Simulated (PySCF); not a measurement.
In(PH3)Et3: 2 charge schemes on one density

Compound: In(PH3)Et3, C6H18InP.
Cartesian coordinates in Å at the PBE0-D3(BJ)/def2-SVP level; atoms count from 1:
```xyz
26
C6H18InP angstrom
In    -0.0025   -0.0266   -0.7131
P     -0.0134    0.0546    2.1706
H     -1.0488    0.7604    2.8411
H      1.0700    0.6242    2.8927
H     -0.1092   -1.1425    2.9309
C      2.1884   -0.0365   -0.8597
C      2.8528   -1.2134   -0.1560
H      2.5633    0.9215   -0.4613
H      2.4495   -0.0347   -1.9325
H      3.9549   -1.1937   -0.2355
H      2.6180   -1.2372    0.9229
H      2.5187   -2.1801   -0.5671
C     -1.0884    1.8759   -0.8848
C     -0.3575    3.0616   -0.2676
H     -2.0838    1.7457   -0.4271
H     -1.2738    2.0559   -1.9581
H     -0.9193    4.0088   -0.3607
H     -0.1674    2.9162    0.8107
H      0.6270    3.2261   -0.7355
C     -1.1164   -1.9172   -0.7975
C     -2.4937   -1.8557   -0.1493
H     -0.4956   -2.6994   -0.3283
H     -1.2033   -2.2044   -1.8595
H     -3.0331   -2.8192   -0.1960
H     -2.4374   -1.5817    0.9191
H     -3.1405   -1.1025   -0.6283
```

Density: PBE0/pcSseg-1 (def2-TZVP on In) (PySCF); schemes: Mulliken and ESP-fitted. Isolated species at its PBE0-D3(BJ)/def2-SVP geometry (one conformer only). Atoms past krypton carry effective core potentials; spin–orbit coupling is left out.

Task: Tabulate the Mulliken and ESP-fitted charges.

Result: In e; atoms taken as equivalent share a row and are averaged (×n: the atom named and its like, n in all):

```json
{"atom": "In1", "environment": "indium bonded to 3 C and P", "Mulliken": "+0.632", "ESP-fitted": "+0.351"}
{"atom": "P2", "environment": "phosphorus bonded to In and 3 H", "Mulliken": "-0.206", "ESP-fitted": "+0.094"}
{"atom": "H3/H4/H5", "environment": "hydrogen on P2", "Mulliken": "+0.096", "ESP-fitted": "+0.033"}
{"atom": "C6/C13/C20", "environment": "carbon bonded to C, In and 2 H", "Mulliken": "-0.563", "ESP-fitted": "-0.144"}
{"atom": "C7/C14/C21", "environment": "carbon bonded to C and 3 H", "Mulliken": "-0.286", "ESP-fitted": "-0.183"}
{"atom": "H8 (×6)", "environment": "hydrogen on C6", "Mulliken": "+0.137", "ESP-fitted": "+0.016"}
{"atom": "H10 (×9)", "environment": "hydrogen on C7", "Mulliken": "+0.112", "ESP-fitted": "+0.038"}
```

Mean size of the charges over all atoms: Mulliken 0.212 e, ESP-fitted 0.075 e. Each set sums to the total charge, 0, to within 0.001 e. The Mulliken scheme counts on each atom the diagonal of the density matrix times the overlap matrix over that atom's basis functions. The ESP scheme is a least-squares fit of atom-centred charges to the potential on four shells outside the van der Waals surface, with the total charge fixed.

Some averages cover members that differ in this geometry: C7/C14/C21, ESP-fitted -0.209 to -0.156; H10 (×9), Mulliken +0.099 to +0.126; H10 (×9), ESP-fitted +0.027 to +0.053 e.

Lowest charge. The schemes don't all agree: Mulliken C6/C13/C20 (-0.563); ESP-fitted C7/C14/C21 (-0.183).

Highest charge. All schemes agree: Mulliken In1 (+0.632); ESP-fitted In1 (+0.351).

Task: How many electrons does the Mulliken scheme count on C14?

Result: Its own charge is -0.286 e, so Z − q = 6.286.

Task: Sum the charges by element, for elements with more than one atom.

Result: 
```json
{"element": "H", "atoms": "18", "Mulliken": "+2.121", "ESP-fitted": "+0.535"}
{"element": "C", "atoms": "6", "Mulliken": "-2.547", "ESP-fitted": "-0.980"}
```

The PBE0/pcSseg-1 In:def2-TZVP NMR shielding run behind this (26 atoms in its input) took 1.7 min (wall time) on one thread of Arm Neoverse V1, with a peak memory of 1.5 GiB. The host was shared with other jobs.
